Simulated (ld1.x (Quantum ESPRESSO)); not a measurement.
# Building the PAW potential for einsteinium (BP86, fully relativistic).

einsteinium (Es), PAW, made with ld1.x (Quantum ESPRESSO) 7.5 (BP86, fully relativistic). Core [Xe] 4f14 5d10, reference 5f11 6s2 6p6 6d0 7s2 7p0. Waves: 6s (bound): rcut 1.75, rcutus 1.90 bohr; 7s (bound): rcut 1.75, rcutus 1.90 bohr; 6p (bound): rcut 3.30, rcutus 3.50 bohr; 7p (bound, empty): rcut 3.30, rcutus 3.50 bohr; 6d (bound, empty): rcut 2.75, rcutus 3.55 bohr; 6d channel at 0.25 Ry: rcut 2.75, rcutus 3.55 bohr; 5f (bound): rcut 0.85, rcutus 1.00 bohr; 5f channel at 0.05 Ry: rcut 0.85, rcutus 1.00 bohr. Local part: all-electron potential smoothed inside 1.70 bohr (lloc = -1). Core correction: Bessel-smoothed model core inside 0.90 bohr. Augmentation charge: BESSEL, radius 0.80 bohr.

Open shells are filled in proportion to 2j + 1 (rel_dist='average').

Poles of the logarithmic derivatives, all-electron (AE) and pseudo (PS). s: poles at -4.2, 0.5, 4.6 (AE) and -4.2, 0.5, 3.5 (PS) Ry. p1/2: poles at -2.6, 1.2 (AE) and -2.6, 1.0, 3.3 (PS) Ry. p3/2: poles at -1.6, 1.7 (AE) and -1.6, -0.7, 0.8 (PS) Ry. d3/2: poles at 0.3, 3.2 (AE) and 0.3, 2.5, 3.4 (PS) Ry. d5/2: poles at 0.4, 3.4 (AE) and 0.4, 3.2 (PS) Ry. f5/2: poles at -0.4, 2.2 (AE) and -0.4, 2.2 (PS) Ry. f7/2: poles at -0.3, 2.3 (AE) and -0.3, 2.3 (PS) Ry. Test radius 3.85 bohr.

* Configuration tests: test run stopped at test 2 of 7 (negative rho)

The ghost test of this file was not conclusive.

The calculation behind this took 3.8 s of wall time on one thread (processor not recorded).
